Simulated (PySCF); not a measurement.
PySCF input for Si(H)(Me)(OH)(OMe) (C2H8O2Si), SMILES C[SiH](O)OC, CAM-B3LYP/def2-TZVP. Coordinates come from a PBE-D3(BJ)/def2-SVP optimisation. The values are those of a single conformer.

```python
import numpy as np
from pyscf import gto, scf, dft, lo
from pyscf.data import radii
from pyscf.prop.polarizability import rks as pol

mol = gto.M(
    atom='''
    Si    0.25642273    0.34150007   -0.34018209
    C     1.97912892   -0.27117485   -0.68383355
    O     0.36271035    1.46960408    0.90409870
    O    -0.64330619   -1.00906671    0.09720257
    C    -2.02519125   -0.96428820    0.37613249
    H    -0.42474151    0.98625803   -1.52564830
    H     1.96580247   -1.07182910   -1.44941999
    H     2.62843380    0.55204934   -1.04203855
    H     2.42303922   -0.68521760    0.24376684
    H    -0.40143789    2.06263004    0.99819292
    H    -2.24692467   -0.39668784    1.31039847
    H    -2.40005154   -1.99966713    0.51530624
    H    -2.61289750   -0.50005749   -0.45221222
    ''',
    basis='def2-TZVP',
    charge=0,
    spin=0,
    max_memory=1600,
    verbose=4,
)
mf = dft.RKS(mol, xc='cam-b3lyp').density_fit(auxbasis='def2-universal-jkfit')
mf.grids.level = 3
mf.conv_tol = 1e-10
mf.max_cycle = 100
mf.kernel()
mf.analyze()

# [left out here: the lines that compute and print the populations, bond orders and multipoles]
```

Program output:

```
PySCF version 2.14.0

[INPUT] verbose = 4
[INPUT] num. atoms = 13
[INPUT] num. electrons = 50
[INPUT] charge = 0
[INPUT] spin (= nelec alpha-beta = 2S) = 0
[INPUT] symmetry False subgroup None
[INPUT] Mole.unit = angstrom
[INPUT] Symbol           X                Y                Z      unit          X                Y                Z       unit  Magmom
[INPUT]  1 Si     0.256422730000   0.341500070000  -0.340182090000 AA    0.484568731813   0.645341603820  -0.642850982582 Bohr   0.0
[INPUT]  2 C      1.979128920000  -0.271174850000  -0.683833550000 AA    3.740011624006  -0.512446198370  -1.292258124289 Bohr   0.0
[INPUT]  3 O      0.362710350000   1.469604080000   0.904098700000 AA    0.685423224045   2.777149222743   1.708498932575 Bohr   0.0
[INPUT]  4 O     -0.643306190000  -1.009066710000   0.097202570000 AA   -1.215672513337  -1.906859723316   0.183686235904 Bohr   0.0
[INPUT]  5 C     -2.025191250000  -0.964288200000   0.376132490000 AA   -3.827056812366  -1.822240603150   0.710787392651 Bohr   0.0
[INPUT]  6 H     -0.424741510000   0.986258030000  -1.525648300000 AA   -0.802645127634   1.863757564853  -2.883057449408 Bohr   0.0
[INPUT]  7 H      1.965802470000  -1.071829100000  -1.449419990000 AA    3.714828283294  -2.025463451339  -2.739006820570 Bohr   0.0
[INPUT]  8 H      2.628433800000   0.552049340000  -1.042038550000 AA    4.967020018550   1.043222059847  -1.969167470739 Bohr   0.0
[INPUT]  9 H      2.423039220000  -0.685217600000   0.243766840000 AA    4.578880514880  -1.294873599732   0.460652565851 Bohr   0.0
[INPUT] 10 H     -0.401437890000   2.062630040000   0.998192920000 AA   -0.758607668123   3.897805871901   1.886311238280 Bohr   0.0
[INPUT] 11 H     -2.246924670000  -0.396687840000   1.310398470000 AA   -4.246072248829  -0.749631374545   2.476294222349 Bohr   0.0
[INPUT] 12 H     -2.400051540000  -1.999667130000   0.515306240000 AA   -4.535440095441  -3.778823215995   0.973787663879 Bohr   0.0
[INPUT] 13 H     -2.612897500000  -0.500057490000  -0.452212220000 AA   -4.937660666561  -0.944971702637  -0.854557245982 Bohr   0.0

nuclear repulsion = 250.47283277441
number of shells = 89
number of NR pGTOs = 311
number of NR cGTOs = 209
basis = def2-TZVP
ecp = {}


[settings echo left out]
init E= -521.241992909777
  HOMO = -0.357870437213003  LUMO = -0.00533250818704266  gap/eV = 9.59305
cycle= 1 E= -520.91368507829  delta_E= 0.328  |g|= 0.981  |ddm|= 2.48
  HOMO = -0.209852179125128  LUMO = 0.0612726146922268  gap/eV = 7.37768
cycle= 2 E= -520.782099484248  delta_E= 0.132  |g|= 1.33  |ddm|= 1.28
  HOMO = -0.35344400808778  LUMO = 0.0490430007293121  gap/eV = 10.95223
cycle= 3 E= -521.083708377096  delta_E= -0.302  |g|= 0.0641  |ddm|= 0.805
  HOMO = -0.34990667842257  LUMO = 0.0531319843356916  gap/eV = 10.96724
cycle= 4 E= -521.084350631614  delta_E= -0.000642  |g|= 0.0324  |ddm|= 0.0558
  HOMO = -0.352067162485731  LUMO = 0.0530338204945522  gap/eV = 11.02336
cycle= 5 E= -521.084582623356  delta_E= -0.000232  |g|= 0.00648  |ddm|= 0.0226
  HOMO = -0.351637476003928  LUMO = 0.0526652769622579  gap/eV = 11.00164
cycle= 6 E= -521.084589948658  delta_E= -7.33e-06  |g|= 0.00285  |ddm|= 0.00538
  HOMO = -0.351907352414313  LUMO = 0.0527204234787145  gap/eV = 11.01048
cycle= 7 E= -521.084591248079  delta_E= -1.3e-06  |g|= 0.000748  |ddm|= 0.00187
  HOMO = -0.351843194941206  LUMO = 0.0527270798340712  gap/eV = 11.00892
cycle= 8 E= -521.0845913573  delta_E= -1.09e-07  |g|= 9.43e-05  |ddm|= 0.000622
  HOMO = -0.351844054670489  LUMO = 0.0527235779916026  gap/eV = 11.00885
cycle= 9 E= -521.084591359362  delta_E= -2.06e-09  |g|= 3.22e-05  |ddm|= 0.00012
  HOMO = -0.351845335420976  LUMO = 0.052723474917508  gap/eV = 11.00888
cycle= 10 E= -521.084591359629  delta_E= -2.67e-10  |g|= 9.29e-06  |ddm|= 3.63e-05
  HOMO = -0.35184422087032  LUMO = 0.0527239541135836  gap/eV = 11.00886
cycle= 11 E= -521.084591359654  delta_E= -2.57e-11  |g|= 2.54e-06  |ddm|= 1.14e-05
  HOMO = -0.351844898886963  LUMO = 0.0527237315059746  gap/eV = 11.00887
Extra cycle  E= -521.084591359655  delta_E= -1.02e-12  |g|= 2.58e-06  |ddm|= 3.69e-06
converged SCF energy = -521.084591359655
**** SCF Summaries ****
Total Energy =                        -521.084591359655292
Nuclear Repulsion Energy =             250.472832774409881
One-electron Energy =                -1214.790947441011895
Two-electron Energy =                  443.233523306946722
Two-electron Coulomb Energy =          495.168633388970534
DFT Exchange-Correlation Energy =      -51.935110082023840
HOMO-LUMO gap [eV] =                    11.008873173204922
**** MO energy ****
MO #1   energy= -66.2113896706088  occ= 2
MO #2   energy= -19.2001483642177  occ= 2
MO #3   energy= -19.1934272793925  occ= 2
MO #4   energy= -10.2982645044338  occ= 2
MO #5   energy= -10.2293152627093  occ= 2
MO #6   energy= -5.36762375060847  occ= 2
MO #7   energy= -3.72730945017271  occ= 2
MO #8   energy= -3.72663404386856  occ= 2
MO #9   energy= -3.72503163982344  occ= 2
[...]
pop of  1 C 2py           1.14425
pop of  1 C 2pz           1.14137
pop of  1 C 3px           0.00145
pop of  1 C 3py           0.00213
pop of  1 C 3pz           0.00182
pop of  1 C 4px           0.00066
pop of  1 C 4py           0.00029
pop of  1 C 4pz           0.00026
pop of  1 C 3dxy          0.00120
pop of  1 C 3dyz          0.00128
pop of  1 C 3dz^2         0.00126
pop of  1 C 3dxz          0.00045
pop of  1 C 3dx2-y2       0.00133
pop of  1 C 4dxy          0.00045
pop of  1 C 4dyz          0.00032
pop of  1 C 4dz^2         0.00011
pop of  1 C 4dxz          0.00047
pop of  1 C 4dx2-y2       0.00024
pop of  1 C 4f-3          0.00038
pop of  1 C 4f-2          0.00045
pop of  1 C 4f-1          0.00065
pop of  1 C 4f+0          0.00012
pop of  1 C 4f+1          0.00025
pop of  1 C 4f+2          0.00034
pop of  1 C 4f+3          0.00031
pop of  2 O 1s            1.99995
pop of  2 O 2s            1.64422
pop of  2 O 3s            0.00331
pop of  2 O 4s            0.00108
pop of  2 O 5s            0.00011
pop of  2 O 2px           1.65135
pop of  2 O 2py           1.64130
pop of  2 O 2pz           1.78693
pop of  2 O 3px           0.00394
pop of  2 O 3py           0.00490
pop of  2 O 3pz           0.00539
pop of  2 O 4px           0.00034
pop of  2 O 4py           0.00070
pop of  2 O 4pz           0.00088
pop of  2 O 3dxy          0.00284
pop of  2 O 3dyz          0.00285
pop of  2 O 3dz^2         0.00269
pop of  2 O 3dxz          0.00193
pop of  2 O 3dx2-y2       0.00163
pop of  2 O 4dxy          0.00015
pop of  2 O 4dyz          0.00046
pop of  2 O 4dz^2         0.00027
pop of  2 O 4dxz          0.00022
pop of  2 O 4dx2-y2       0.00016
pop of  2 O 4f-3          0.00028
pop of  2 O 4f-2          0.00014
pop of  2 O 4f-1          0.00030
pop of  2 O 4f+0          0.00006
pop of  2 O 4f+1          0.00007
pop of  2 O 4f+2          0.00013
pop of  2 O 4f+3          0.00011
pop of  3 O 1s            1.99995
pop of  3 O 2s            1.61673
pop of  3 O 3s            0.00357
pop of  3 O 4s            0.00094
pop of  3 O 5s            0.00011
pop of  3 O 2px           1.39007
pop of  3 O 2py           1.75586
pop of  3 O 2pz           1.82966
pop of  3 O 3px           0.00319
pop of  3 O 3py           0.00476
pop of  3 O 3pz           0.00642
pop of  3 O 4px           0.00039
pop of  3 O 4py           0.00143
pop of  3 O 4pz           0.00038
pop of  3 O 3dxy          0.00210
pop of  3 O 3dyz          0.00200
pop of  3 O 3dz^2         0.00198
pop of  3 O 3dxz          0.00046
pop of  3 O 3dx2-y2       0.00305
pop of  3 O 4dxy          0.00025
pop of  3 O 4dyz          0.00027
pop of  3 O 4dz^2         0.00027
pop of  3 O 4dxz          0.00009
pop of  3 O 4dx2-y2       0.00024
pop of  3 O 4f-3          0.00009
pop of  3 O 4f-2          0.00012
pop of  3 O 4f-1          0.00010
pop of  3 O 4f+0          0.00016
pop of  3 O 4f+1          0.00019
pop of  3 O 4f+2          0.00009
pop of  3 O 4f+3          0.00028
pop of  4 C 1s            1.99989
pop of  4 C 2s            1.01000
pop of  4 C 3s            0.00309
pop of  4 C 4s            0.00106
pop of  4 C 5s            0.00009
pop of  4 C 2px           0.79992
pop of  4 C 2py           1.14483
pop of  4 C 2pz           1.11384
pop of  4 C 3px           0.00614
pop of  4 C 3py           0.00293
pop of  4 C 3pz           0.00339
pop of  4 C 4px           0.00066
pop of  4 C 4py           0.00043
pop of  4 C 4pz           0.00024
pop of  4 C 3dxy          0.00276
pop of  4 C 3dyz          0.00153
pop of  4 C 3dz^2         0.00148
pop of  4 C 3dxz          0.00301
pop of  4 C 3dx2-y2       0.00210
pop of  4 C 4dxy          0.00020
pop of  4 C 4dyz          0.00018
pop of  4 C 4dz^2         0.00013
pop of  4 C 4dxz          0.00003
pop of  4 C 4dx2-y2       0.00022
pop of  4 C 4f-3          0.00010
pop of  4 C 4f-2          0.00009
pop of  4 C 4f-1          0.00077
pop of  4 C 4f+0          0.00007
pop of  4 C 4f+1          0.00037
pop of  4 C 4f+2          0.00026
pop of  4 C 4f+3          0.00055
pop of  5 H 1s            1.14971
pop of  5 H 2s            0.00272
pop of  5 H 3s            0.00152
pop of  5 H 2px           0.00114
pop of  5 H 2py           0.00099
pop of  5 H 2pz           0.00284
pop of  6 H 1s            0.86257
pop of  6 H 2s            0.00331
pop of  6 H 3s            0.00208
pop of  6 H 2px           0.00007
pop of  6 H 2py           0.00039
pop of  6 H 2pz           0.00031
pop of  7 H 1s            0.86472
pop of  7 H 2s            0.00320
pop of  7 H 3s            0.00206
pop of  7 H 2px           0.00034
pop of  7 H 2py           0.00036
pop of  7 H 2pz           0.00007
pop of  8 H 1s            0.85908
pop of  8 H 2s            0.00386
pop of  8 H 3s            0.00217
pop of  8 H 2px           0.00019
pop of  8 H 2py           0.00011
pop of  8 H 2pz           0.00043
pop of  9 H 1s            0.63823
pop of  9 H 2s            0.00637
pop of  9 H 3s            0.00546
pop of  9 H 2px           0.00114
pop of  9 H 2py           0.00127
pop of  9 H 2pz           0.00139
pop of  10 H 1s           0.89800
pop of  10 H 2s           0.00396
pop of  10 H 3s           0.00231
pop of  10 H 2px          0.00016
pop of  10 H 2py          0.00027
pop of  10 H 2pz          0.00076
pop of  11 H 1s           0.87382
pop of  11 H 2s           0.00434
pop of  11 H 3s           0.00243
pop of  11 H 2px          0.00014
pop of  11 H 2py          0.00078
pop of  11 H 2pz          0.00007
pop of  12 H 1s           0.90020
pop of  12 H 2s           0.00376
pop of  12 H 3s           0.00229
pop of  12 H 2px          0.00034
pop of  12 H 2py          0.00020
pop of  12 H 2pz          0.00063
 [note: PySCF takes these on meta-Lowdin orbitals]
 ** Mulliken atomic charges  **
charge of    0Si =      1.20400
charge of    1C =     -0.60719
charge of    2O =     -0.75867
charge of    3O =     -0.62520
charge of    4C =     -0.10038
charge of    5H =     -0.15891
charge of    6H =      0.13127
charge of    7H =      0.12925
charge of    8H =      0.13416
charge of    9H =      0.34614
charge of   10H =      0.09455
charge of   11H =      0.11841
charge of   12H =      0.09257
Dipole moment(X, Y, Z, Debye): -1.45465,  0.74416, -0.42871
Mulliken charges [ 0.6054 -0.4708 -0.5388 -0.3733 -0.1976 -0.089   0.1318  0.1283  0.1395
  0.3151  0.1095  0.1284  0.1115] spin [0. 0. 0. 0. 0. 0. 0. 0. 0. 0. 0. 0. 0.]
lowdin charges [ 0.0662 -0.4406 -0.1437  0.0449 -0.3795 -0.0509  0.1342  0.1327  0.1382
  0.1799  0.1031  0.1123  0.1032] spin [0. 0. 0. 0. 0. 0. 0. 0. 0. 0. 0. 0. 0.]
meta_lowdin charges [ 1.204  -0.6072 -0.7587 -0.6252 -0.1004 -0.1589  0.1313  0.1292  0.1342
  0.3461  0.0946  0.1184  0.0926] spin [0. 0. 0. 0. 0. 0. 0. 0. 0. 0. 0. 0. 0.]
IAO charges [ 1.3501 -0.7415 -0.8022 -0.6565 -0.1778 -0.1955  0.1585  0.1562  0.162
  0.3621  0.12    0.1472  0.1174] spin [0. 0. 0. 0. 0. 0. 0. 0. 0. 0. 0. 0. 0.]
bond order Si1-C2: Mayer 1.018, Wiberg (Lowdin) 1.210
bond order Si1-O3: Mayer 1.161, Wiberg (Lowdin) 1.623
bond order Si1-O4: Mayer 1.121, Wiberg (Lowdin) 1.489
bond order Si1-C5: Mayer 0.024, Wiberg (Lowdin) 0.195
bond order O4-C5: Mayer 0.956, Wiberg (Lowdin) 1.542
bond order Si1-H6: Mayer 0.934, Wiberg (Lowdin) 0.897
bond order C2-H7: Mayer 0.950, Wiberg (Lowdin) 0.900
bond order C2-H8: Mayer 0.951, Wiberg (Lowdin) 0.901
bond order C2-H9: Mayer 0.947, Wiberg (Lowdin) 0.896
bond order Si1-H10: Mayer 0.028, Wiberg (Lowdin) 0.105
bond order O3-H10: Mayer 0.886, Wiberg (Lowdin) 1.021
bond order C5-H11: Mayer 0.970, Wiberg (Lowdin) 0.941
bond order C5-H12: Mayer 0.975, Wiberg (Lowdin) 0.941
bond order C5-H13: Mayer 0.972, Wiberg (Lowdin) 0.938
dipole / D [-1.4547  0.7442 -0.4287] traceless quadrupole (Buckingham) / D A [[ 4.0261 -2.8975 -4.2888]
 [-2.8975 -0.6394  0.3092]
 [-4.2888  0.3092 -3.3867]]
ESP charges [ 0.9586 -0.8916 -0.6888 -0.3544 -0.2778 -0.1865  0.2098  0.2254  0.2508
  0.3965  0.1143  0.1453  0.0982]
Isotropic polarizability 56.5847427936
Polarizability anisotropy 10.1735890878
 [note: both in bohr^3. This anisotropy is taken from the diagonal elements of the tensor only, so it depends on the orientation of the molecule; the off-diagonal elements are not zero here, and the rotationally invariant anisotropy is larger]
```

The run converged.

Cost: roughly 88 core-seconds, on a shared machine.
